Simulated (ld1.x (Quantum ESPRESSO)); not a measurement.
Building the TM potential for Tc (PBEsol, fully relativistic).

Tc, norm-conserving Troullier–Martins (Kleinman–Bylander form), made with ld1.x (Quantum ESPRESSO) 7.5 (PBEsol, fully relativistic). Core [Ar] 3d10, reference 4s2 4p6 4d5 5s0 5p0 (charge +2). Waves: 4p (bound): rc 1.60 bohr; 4d (bound): rc 1.85 bohr; 4s (bound): rc 1.10 bohr. Local part: the s channel. Core correction: none.

Open shells are filled in proportion to 2j + 1 (rel_dist='average').

All-electron outer shells of the reference configuration (PBEsol, scalar-relativistic, ld1.x):

| shell | level (eV) | outermost node (bohr) | outermost maximum (bohr) |
| --- | --- | --- | --- |
| 3d | -266.05 | – | 0.31 |
| 4s | -89.54 | 0.50 | 0.95 |
| 4p | -61.54 | 0.51 | 1.03 |
| 4d | -22.49 | 0.50 | 1.27 |
| 5s | -18.33 | 1.27 | 2.49 |
| 5p | -12.95 | 1.43 | 3.01 |

Question: Does the generator finish with these settings?

Answer: Yes, a potential is produced.

Question: Tests: 4s2 4p6 4d5 5s2 5p0; 4s2 4p6 4d5 5s1 5p0; 4s2 4p6 4d4 5s0 5p0; 4s2 4p6 4d3 5s0 5p0; 4s2 4p6 4d5 5s0 5p1; 4s2 4p6 4d6 5s0 5p0; 4s2 4p6 4d4 5s2 5p1. Which has the largest error in its energy relative to the reference configuration, and how large is it?

Answer: 4s2 4p6 4d4 5s2 5p1, with +423 meV (all-electron minus pseudo) on -16.43 eV.

A Bessel basis up to 400 Ry misses an occupied level by 0.02 Ry, so cutoffs and ghosts were not judged.

The calculation behind this took 3.4 s on one thread (processor not recorded).
